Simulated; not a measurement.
The gradient vanishes at this geometry of [B(O)H2]− (point group C2v).

```xyz
4

B      0.0319     0.0000     0.0000
H     -0.6799     0.0000     1.0539
H     -0.6799     0.0000    -1.0539
O      1.3279     0.0000     0.0000
```
Charge -1, spin multiplicity 1.

Is this stationary point a minimum or a saddle point for PBE-D3(BJ)/def2-TZVPD, restricted? Give the evidence from the Hessian.

Minimum. Harmonic wavenumbers (cm⁻¹): 922, 947, 1149, 1485, 1972, 2094. The finite-difference Hessian keeps the D3 coordination weights fixed.
